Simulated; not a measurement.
**Abstraction of H: C2H2F2Si + Sn(NH2)3 → C2HF2Si + SnH(NH2)3**

Gas-phase species: C2H2F2Si `C#C[SiH](F)F`, singlet; Sn(NH2)3, doublet; C2HF2Si `C#C[Si](F)F`, doublet; SnH(NH2)3, singlet. A radical takes H: the energy is the difference in strength between the Si–H bond broken and the Sn–H bond made.

Shapes, held fixed at every level: PBE0-D4/def2-TZVP. Flexible molecules stand in one conformer, not always the lowest. Programs: an electronic-structure code. Electronic energies: no zero-point or thermal term.

```csv
level,kind,ΔE (kJ/mol),less CCSD(T)/def2-TZVPP
HF/def2-TZVPP,Hartree–Fock,+96.5,-18.6
r2SCAN-D4/def2-TZVPP,meta-GGA,+124.7,+9.6
PBE0-D4/def2-TZVPP,global hybrid,+116.8,+1.7
wB97M-V/def2-TZVPP,range-separated hybrid,+125.0,+9.9
B2PLYP/def2-TZVPP,double hybrid,+125.5,+10.4
CCSD/def2-TZVPP,coupled cluster or CI,+112.9,-2.2
CCSD(T)/def2-TZVPP,coupled cluster or CI,+115.1,0.0
```

The highest level, CCSD(T)/def2-TZVPP, gives ΔE = +115.1 kJ/mol; the levels span +96.5 to +125.5. The column of differences is taken from that level and isn't an error. No measured value is set beside it here. Open shells run unrestricted. For atoms past krypton def2 sets carry core potentials with scalar relativity. Outer-core shells of Sn are correlated, in sets that cover them unevenly.

Timing: 23 timed runs behind this (inputs of 6 to 11 atoms) needed 2.5 s to 2.4 min of wall time each (median 9 s), on 2 to 4 threads of various AMD EPYC, Arm Neoverse and Intel Xeon processors (where recorded), plus one NVIDIA H100 GPU for one of the runs. Some hosts and some GPUs were shared, so the times are rough. The program was a development build.
